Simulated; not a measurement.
Polarisabilities and homonuclear dispersion coefficients (atomic units). All-electron calculation, scalar-relativistic Kohn-Sham, LDA (Slater exchange, Perdew-Wang correlation), spin-polarised, spherical densities, finite nucleus; open shells are filled with parallel spins first (spin-orbit coupling, left out, can overturn this in heavy ions); Fermi nuclear charge, rms radius of each element as measured or else 0.836 A^(1/3) + 0.57 fm. Program: a radial shooting solver on a logarithmic mesh with Libxc functionals. Response by self-consistent Sternheimer equations with the Hartree and adiabatic LDA kernel, the relativistic mass of each level held fixed and spin-orbit coupling left out. For heavy and open-shell atoms this level of theory can miss by tens of per cent. "Uncoupled" leaves out the induced potential. Quadrupole and octupole values are given only where no p, d or f shell is open.

species      configuration  alpha1 (bohr^3)  alpha1, uncoupled  alpha2 (bohr^5)  alpha3 (bohr^7)     C6      C8  recommended alpha1
Cr2+              [Ar] 3d4            4.606              5.626                -                -  13.84       -                   -
K                 [Ar] 4s1            255.3              296.2             5679           179500   3229  419000       289.7 +/- 0.3
Pd               [Kr] 4d10            30.07              49.51            608.9             5491  218.9    9483       26.14 +/- 0.1
Ra+               [Rn] 7s1            94.72              127.6             2672            29880   1057  103300                   -
Np2+              [Rn] 5f5            19.60              58.29                -                -      -       -                   -
N+            [He] 2s2 2p2            3.884              5.555                -                -  8.402       -                   -
Po                [Hg] 6p4            48.35              75.91                -                -      -       -            44 +/- 4
Ho           [Xe] 4f11 6s2            140.1              272.5                -                -   1999       -          165 +/- 10
Br       [Ar] 3d10 4s2 4p5            22.23              33.67                -                -  179.8       -            21 +/- 1
Sb+      [Kr] 4d10 5s2 5p2            24.65              40.20                -                -  201.9       -                   -

Recommended values: Schwerdtfeger and Nagle, table of static dipole polarisabilities (2023 update), measured or computed.

Timing: 10 timed runs behind this needed 0.27 to 2.3 s of wall time each (median 1.4 s), on one thread (processor not recorded).
